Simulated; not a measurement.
All-electron atom: Fl I in [Rn] 5f14 6d10 7p2 7d2 (a chosen configuration; the ground configuration is not known). All-electron calculation, scalar-relativistic Kohn-Sham, SCAN, spin-unpolarised, spherical densities, finite nucleus; meta-GGA in the generalised Kohn-Sham scheme; Fermi nuclear charge, rms radius 6.1 fm (estimated from 0.836 A^(1/3) + 0.57 fm). Program: a radial shooting solver on a logarithmic mesh with Libxc functionals.

Radial electron density D(r) = 4 pi r^2 rho(r):

r (bohr)  D(r) (e/bohr)
0.001462          105.5
0.001729          119.7
0.002062          134.9
0.002439          149.0
0.002908          162.4
0.00344           172.9
0.004102          180.2
0.004853          183.0
0.00574           181.0
0.006845          174.4
0.008097          165.2
0.009656          155.8
0.01142           150.9
0.01362           154.4
0.01611           168.2
0.01906           191.1
0.02273           218.1
0.02688           236.9
0.03206           239.5
0.03792           224.2
0.04522           200.8
0.05349           189.7
0.06328           201.1
0.07546           227.9
0.08926           240.6
0.1064            220.0
0.1259            182.9
0.1501            164.2
0.1776            177.0
0.2101            188.6
0.2505            162.7
0.2963            114.1
0.3534            81.02
0.418             78.13
0.4985            80.32
0.5897            68.77
0.6975            50.15
0.8318            35.52
0.9839            27.37
1.173             20.84
1.388             14.58
1.655             8.891
1.958             5.122
2.316             2.866
2.762             1.647
3.267             1.062
3.895            0.7226
4.608            0.5325
5.495            0.4074
6.5              0.3131
7.689            0.2205
9.169            0.1283
10.85           0.06114
12.93           0.02118
15.3           0.005683
18.24          0.001016
21.58         0.0001383

D(r) has 5 maxima, at r = 0.00493, 0.0301, 0.0885, 0.207, 0.475 bohr, and minima at 0.0118, 0.0535, 0.150, 0.389 bohr, inside which lie 1.77, 10.43, 30.25, 62.62 electrons.

The calculation behind this took 0.17 s of wall time on one thread of Arm Neoverse V2. The host was shared with other jobs, which can slow a run.
